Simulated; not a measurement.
Nudged elastic band run: F₄H₃HfN

Input:

```yaml
crystal:
  periodic: [false, false, false]
  atoms:
    - { symbol: Hf, position_ang: [-0.790055, 0.779088, -0.009248] }
    - { symbol: F, position_ang: [-1.420894, -0.318809, 1.451321] }
    - { symbol: F, position_ang: [-1.001542, 0.077607, -1.797909] }
    - { symbol: F, position_ang: [-2.163359, 2.126053, -0.021262] }
    - { symbol: F, position_ang: [0.757175, 1.888444, 0.32423] }
    - { symbol: H, position_ang: [0.678347, -1.743344, 0.557605] }
    - { symbol: "N", position_ang: [0.958018, -0.943609, 0.010457] }
    - { symbol: H, position_ang: [1.817483, -0.593427, 0.405294] }
    - { symbol: H, position_ang: [1.164926, -1.272004, -0.920389] }
basis:
  gaussian: { orbitals: def2-SVP }
hamiltonian:
  xc: hf
neb:
  order_check: false
  images: 5
  f_tol: 0.2
  max_iterations: 60
  final_atoms:
    - { symbol: Hf, position_ang: [-0.41600753, 0.78750975, -0.3307213] }
    - { symbol: F, position_ang: [-1.3713295, -1.20660059, 0.63488163] }
    - { symbol: F, position_ang: [-1.43409909, 0.23954085, -1.86361196] }
    - { symbol: F, position_ang: [-1.24399697, 1.62294842, 1.18691393] }
    - { symbol: F, position_ang: [0.59948214, 2.24186898, -1.05225776] }
    - { symbol: H, position_ang: [-0.47431295, -1.47374509, 0.7010173] }
    - { symbol: "N", position_ang: [1.06358034, -0.61832715, 0.21294652] }
    - { symbol: H, position_ang: [1.68808471, -0.46129539, 0.98911638] }
    - { symbol: H, position_ang: [1.58869784, -1.13190078, -0.47818574] }
  initial_path:
    images:
      - { positions_ang: [[-0.790055, 0.779088, -0.009248], [-1.420894, -0.318809, 1.451321], [-1.001542, 0.077607, -1.797909], [-2.163359, 2.126053, -0.021262], [0.757175, 1.888444, 0.32423], [0.678347, -1.743344, 0.557605], [0.958018, -0.943609, 0.010457], [1.817483, -0.593427, 0.405294], [1.164926, -1.272004, -0.920389]] }
      - { positions_ang: [[-0.73066871, 0.85382114, -0.1328353], [-1.34778067, -0.60998836, 1.22124848], [-1.18591942, 0.24837402, -1.83634138], [-1.99008597, 2.02584539, 0.28926226], [0.66858828, 2.06250582, -0.07057667], [0.44882217, -1.62093423, 0.58820209], [1.02747383, -0.92500045, 0.08839231], [1.81195295, -0.68121833, 0.61473947], [1.29771654, -1.353406, -0.76199227]] }
      - { positions_ang: [[-0.67128241, 0.92855428, -0.25642259], [-1.27466734, -0.90116771, 0.99117596], [-1.37029685, 0.41914104, -1.87477375], [-1.81681295, 1.92563778, 0.59978652], [0.58000156, 2.23656764, -0.46538334], [0.21929734, -1.49852446, 0.61879917], [1.09692966, -0.90639191, 0.16632762], [1.8064229, -0.76900966, 0.82418494], [1.43050708, -1.43480801, -0.60359553]] }
      - { positions_ang: [[-0.61189612, 1.00328742, -0.38000989], [-1.20155402, -1.19234707, 0.76110344], [-1.55467427, 0.58990807, -1.91320613], [-1.64353992, 1.82543017, 0.91031079], [0.49141484, 2.41062947, -0.86019], [-0.01022748, -1.3761147, 0.64939626], [1.1663855, -0.88778336, 0.24426293], [1.80089286, -0.85680099, 1.03363041], [1.56329762, -1.51621001, -0.4451988]] }
      - { positions_ang: [[-0.54659993, 0.93136153, -0.36358036], [-1.25814584, -1.19709824, 0.7190295], [-1.51448254, 0.47311899, -1.89667474], [-1.51035894, 1.75793625, 1.00251184], [0.52743727, 2.35437597, -0.92421259], [-0.16492264, -1.40865816, 0.66660327], [1.13211711, -0.79796462, 0.23382413], [1.76329014, -0.72496579, 1.0187924], [1.57176436, -1.38810693, -0.45619445]] }
      - { positions_ang: [[-0.48130373, 0.85943564, -0.34715083], [-1.31473767, -1.20184942, 0.67695557], [-1.47429082, 0.35632992, -1.88014335], [-1.37717796, 1.69044233, 1.09471289], [0.56345971, 2.29812248, -0.98823518], [-0.31961779, -1.44120163, 0.68381028], [1.09784873, -0.70814589, 0.22338532], [1.72568743, -0.59313059, 1.00395439], [1.5802311, -1.26000385, -0.46719009]] }
      - { positions_ang: [[-0.41600753, 0.78750975, -0.3307213], [-1.3713295, -1.20660059, 0.63488163], [-1.43409909, 0.23954085, -1.86361196], [-1.24399697, 1.62294842, 1.18691393], [0.59948214, 2.24186898, -1.05225776], [-0.47431295, -1.47374509, 0.7010173], [1.06358034, -0.61832715, 0.21294652], [1.68808471, -0.46129539, 0.98911638], [1.58869784, -1.13190078, -0.47818574]] }
```

Command:

```bash
$ dft run input.yaml --threads 2 --pin off --max-ram 3072MiB --backend cpu --events-out ev --progress --plain --runs-dir out
```

Output, in part (warnings, iteration lines, the closing report on the highest movable image, with atoms numbered from 0):

```
NEB end point (image 0): max|allowed force component| = 1.145e-2 eV/Å (the criterion of neb.relax_end_points is 4.000e-2)
NEB end point (image 6): max|allowed force component| = 5.216e-3 eV/Å (the criterion of neb.relax_end_points is 4.000e-2)
NEB iter   1: max|band force component| = 9.242e0 eV/Å  barrier→ = 3.3401 eV  barrier← = 1.2530 eV  Δτ_max = 0.2000 Å  (263 SCF iters)
NEB iter   2: max|band force component| = 3.591e0 eV/Å  barrier→ = 2.3603 eV  barrier← = 0.2733 eV  Δτ_max = 0.1998 Å  (201 SCF iters)
NEB iter   3: max|band force component| = 3.520e0 eV/Å  barrier→ = 2.1333 eV  barrier← = 0.0462 eV  Δτ_max = 0.2000 Å  (188 SCF iters)
NEB iter   4: max|band force component| = 3.586e0 eV/Å  barrier→ = 2.1391 eV  barrier← = 0.0520 eV  Δτ_max = 0.1021 Å  (188 SCF iters)
NEB iter   5: max|band force component| = 2.318e0 eV/Å  barrier→ = 2.1340 eV  barrier← = 0.0469 eV  Δτ_max = 0.0989 Å  (185 SCF iters)
NEB iter   6: max|band force component| = 1.270e0 eV/Å  barrier→ = 2.1312 eV  barrier← = 0.0442 eV  Δτ_max = 0.1990 Å  (185 SCF iters)
NEB iter   7: max|band force component| = 9.436e-1 eV/Å  barrier→ = 2.1278 eV  barrier← = 0.0408 eV  Δτ_max = 0.1093 Å  (189 SCF iters)
NEB iter   8: max|band force component| = 6.360e-1 eV/Å  barrier→ = 2.1236 eV  barrier← = 0.0366 eV  Δτ_max = 0.2000 Å  (185 SCF iters)
NEB iter   9: max|band force component| = 2.259e0 eV/Å  barrier→ = 2.0871 eV  barrier← = 0.0000 eV  Δτ_max = 0.0991 Å  (188 SCF iters)
NEB iter  10: max|band force component| = 2.574e0 eV/Å  barrier→ = 2.0871 eV  barrier← = 0.0000 eV  Δτ_max = 0.0497 Å  (186 SCF iters)
NEB iter  11: max|band force component| = 1.674e0 eV/Å  barrier→ = 2.0871 eV  barrier← = 0.0000 eV  Δτ_max = 0.0976 Å  (186 SCF iters)
NEB iter  12: max|band force component| = 8.157e-1 eV/Å  barrier→ = 2.0871 eV  barrier← = 0.0000 eV  Δτ_max = 0.0457 Å  (187 SCF iters)
NEB iter  13: max|band force component| = 2.375e0 eV/Å  barrier→ = 1.3945 eV  barrier← = -0.6925 eV  CI = image 5  Δτ_max = 0.2000 Å  (188 SCF iters)
NEB iter  14: max|band force component| = 2.331e0 eV/Å  barrier→ = 1.9313 eV  barrier← = -0.1558 eV  CI = image 5  Δτ_max = 0.2000 Å  (186 SCF iters)
NEB iter  15: max|band force component| = 4.556e0 eV/Å  barrier→ = 2.3758 eV  barrier← = 0.2887 eV  CI = image 5  Δτ_max = 0.0989 Å  (190 SCF iters)
NEB iter  16: max|band force component| = 1.146e0 eV/Å  barrier→ = 2.1583 eV  barrier← = 0.0713 eV  CI = image 5  Δτ_max = 0.0680 Å  (188 SCF iters)
NEB iter  17: max|band force component| = 3.394e-1 eV/Å  barrier→ = 2.1099 eV  barrier← = 0.0229 eV  CI = image 5  Δτ_max = 0.0288 Å  (190 SCF iters)
NEB iter  18: max|band force component| = 2.319e-1 eV/Å  barrier→ = 2.0994 eV  barrier← = 0.0123 eV  CI = image 5  Δτ_max = 0.0505 Å  (188 SCF iters)
NEB iter  19: max|band force component| = 3.078e-1 eV/Å  barrier→ = 2.1012 eV  barrier← = 0.0141 eV  CI = image 5  Δτ_max = 0.0253 Å  (188 SCF iters)
NEB iter  20: max|band force component| = 1.661e-1 eV/Å  barrier→ = 2.0996 eV  barrier← = 0.0125 eV  CI = image 5  Δτ_max = 0.0000 Å  (479 SCF iters)
Total energy: -13642.93362755 eV, -501.3685633000 hartree
Atom 0 at    -0.461131     0.774858    -0.316878 Å, force     0.039411     0.003549     0.017187 eV/Å
Atom 1 at    -1.305132    -1.198509     0.613720 Å, force     0.123069    -0.056631     0.003495 eV/Å
Atom 2 at    -1.458723     0.297770    -1.882814 Å, force    -0.007219    -0.002490    -0.004311 eV/Å
Atom 3 at    -1.313711     1.649262     1.161497 Å, force     0.000035     0.000429    -0.001073 eV/Å
Atom 4 at     0.634019     2.193464    -0.990792 Å, force    -0.004157    -0.002378    -0.003432 eV/Å
Atom 5 at    -0.345258    -1.390465     0.645462 Å, force    -0.172836     0.035795     0.014614 eV/Å
Atom 6 at     1.027706    -0.669437     0.239355 Å, force     0.013530     0.008007    -0.031734 eV/Å
Atom 7 at     1.669605    -0.493640     0.997304 Å, force    -0.002928     0.005379     0.007162 eV/Å
Atom 8 at     1.552724    -1.163303    -0.466754 Å, force     0.011095     0.008340    -0.001908 eV/Å
Dipole moment:     0.583701    -0.544864     0.201311 e Å
```

It converged. The threshold of 0.2 eV/Å is loose, so the images may lie well off the minimum-energy path. Neighbouring images differ by up to 1.4 eV, so the band resolves the path poorly. The order of the stationary point at the top wasn't checked. The orbitals stay closed-shell, which can raise the energy where a bond breaks towards radicals; this wasn't checked here.

Final band (atoms are numbered from 1 in the order of the input):

```tsv
image	path coordinate (Å)	energy (kJ/mol)	H6–N7 (Å)	F2–H6 (Å)
0	0.00	0.0	1.01	2.69
1	0.77	6.4	1.01	2.60
2	1.54	20.6	1.01	2.47
3	2.31	28.8	1.01	2.33
4	3.08	69.5	1.03	1.75
5	3.85	202.6	1.60	0.98
6	4.09	201.4	1.83	0.94
```

The run took 3.1 min on 2 threads of AMD EPYC 7R43 64-Core Processor (Zen 3) (shared host), peak memory 0.27 GiB.
